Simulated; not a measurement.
Species: the rutherfordium ion Rf11+. Configuration: [Rn] 5f7. Method: scalar-relativistic Kohn-Sham, PBE, spin-polarised, spherical densities, finite nucleus; open shells are filled with parallel spins first (spin-orbit coupling, left out, can overturn this in heavy ions); Fermi nuclear charge, rms radius 5.95 fm (estimated from 0.836 A^(1/3) + 0.57 fm); computed with a radial shooting solver on a logarithmic mesh with Libxc functionals.

Radial electron density D(r) = 4 pi r^2 rho(r):

```
   r/bohr * D(r) (the largest magnitude, 212, reaches the edge; | marks zero)
 0.002048 |                      *
 0.002384 |                         *
 0.002753 |                            *
 0.003179 |                               *
 0.003672 |                                  *
  0.00424 |                                    *
 0.004897 |                                      *
 0.005656 |                                        *
 0.006584 |                                        *
 0.007604 |                                        *
 0.008781 |                                      *
  0.01014 |                                     *
  0.01171 |                                   *
  0.01353 |                                  *
  0.01562 |                                   *
  0.01819 |                                     *
    0.021 |                                         *
  0.02426 |                                              *
  0.02801 |                                                   *
  0.03235 |                                                      *
  0.03736 |                                                      *
  0.04315 |                                                   *
  0.05023 |                                               *
  0.05801 |                                           *
    0.067 |                                           *
  0.07737 |                                               *
  0.08936 |                                                    *
   0.1032 |                                                     *
   0.1192 |                                                 *
   0.1387 |                                         *
   0.1602 |                                   *
   0.1851 |                                   *
   0.2137 |                                       *
   0.2468 |                                        *
    0.285 |                                    *
   0.3292 |                           *
   0.3832 |                  *
   0.4426 |               *
   0.5111 |              *
   0.5903 |             *
   0.6817 |           *
   0.7873 |        *
   0.9093 |      *
    1.059 |    *
    1.222 |   *
    1.412 | *
     1.63 |*
    1.883 *
    2.175 *
    2.511 *
    2.924 *
    3.377 *
```

D(r) has 4 maxima, at r = 0.00648, 0.0350, 0.0999, 0.239 bohr, and minima at 0.0141, 0.0623, 0.174 bohr, inside which lie 1.80, 10.68, 30.28 electrons.

Time and hardware: the run behind this needed 0.36 s of wall time on one thread (processor not recorded).
